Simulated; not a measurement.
Species: Bh5+. Configuration: [Rn] 5f14 6d(3/2: 1, 5/2: 0) 7s1 (not the ground configuration). Method: Dirac Kohn-Sham, relativistic LDA (MacDonald-Vosko exchange, VWN5 correlation), spin-unpolarised, spherical densities, finite nucleus; Fermi nuclear charge, rms radius 5.97 fm (estimated from 0.836 A^(1/3) + 0.57 fm); computed with a radial shooting solver on a logarithmic mesh with Libxc functionals.

Unscreened Slater integrals over Kohn-Sham orbitals (hartree). Large and small components are both included. Empty in this configuration: 6d5/2.

\begin{tabular}{lr}
integral & value \\ \hline
F0(7s1/2,7s1/2) & 0.39756 \\
F0(7s1/2,6d3/2) & 0.44266 \\
G2(7s1/2,6d3/2) & 0.14222 \\
F0(7s1/2,5f7/2) & 0.49930 \\
G3(7s1/2,5f7/2) & 0.029926 \\
F0(7s1/2,6p3/2) & 0.46643 \\
G1(7s1/2,6p3/2) & 0.073916 \\
F0(7s1/2,6d5/2) & 0.43711 \\
G2(7s1/2,6d5/2) & 0.15673 \\
F0(6d3/2,6d3/2) & 0.53135 \\
F2(6d3/2,6d3/2) & 0.29016 \\
F0(6d3/2,5f7/2) & 0.64746 \\
F2(6d3/2,5f7/2) & 0.21545 \\
G3(6d3/2,5f7/2) & 0.078199 \\
G5(6d3/2,5f7/2) & 0.061769 \\
F0(6d3/2,6p3/2) & 0.58405 \\
F2(6d3/2,6p3/2) & 0.30621 \\
G1(6d3/2,6p3/2) & 0.36958 \\
G3(6d3/2,6p3/2) & 0.23373 \\
F0(6d3/2,6d5/2) & 0.51960 \\
F2(6d3/2,6d5/2) & 0.28344 \\
G2(6d3/2,6d5/2) & 0.28232 \\
G4(6d3/2,6d5/2) & 0.19198 \\
F0(5f7/2,5f7/2) & 1.0833 \\
F2(5f7/2,5f7/2) & 0.54786 \\
F4(5f7/2,5f7/2) & 0.36281 \\
F6(5f7/2,5f7/2) & 0.26854 \\
F0(5f7/2,6p3/2) & 0.77577 \\
F2(5f7/2,6p3/2) & 0.31371 \\
G2(5f7/2,6p3/2) & 0.15795 \\
G4(5f7/2,6p3/2) & 0.12448 \\
F0(5f7/2,6d5/2) & 0.62332 \\
F2(5f7/2,6d5/2) & 0.19800 \\
F4(5f7/2,6d5/2) & 0.10164 \\
G1(5f7/2,6d5/2) & 0.076823 \\
G3(5f7/2,6d5/2) & 0.067208 \\
G5(5f7/2,6d5/2) & 0.053637 \\
F0(6p3/2,6p3/2) & 0.66373 \\
F2(6p3/2,6p3/2) & 0.36601 \\
F0(6p3/2,6d5/2) & 0.56720 \\
F2(6p3/2,6d5/2) & 0.29112 \\
G1(6p3/2,6d5/2) & 0.33795 \\
G3(6p3/2,6d5/2) & 0.21435 \\
F0(6d5/2,6d5/2) & 0.50886 \\
F2(6d5/2,6d5/2) & 0.27847 \\
F4(6d5/2,6d5/2) & 0.18936 \\
\end{tabular}

Time and hardware: the calculation behind this took 0.23 s (wall time) on one thread (processor not recorded).
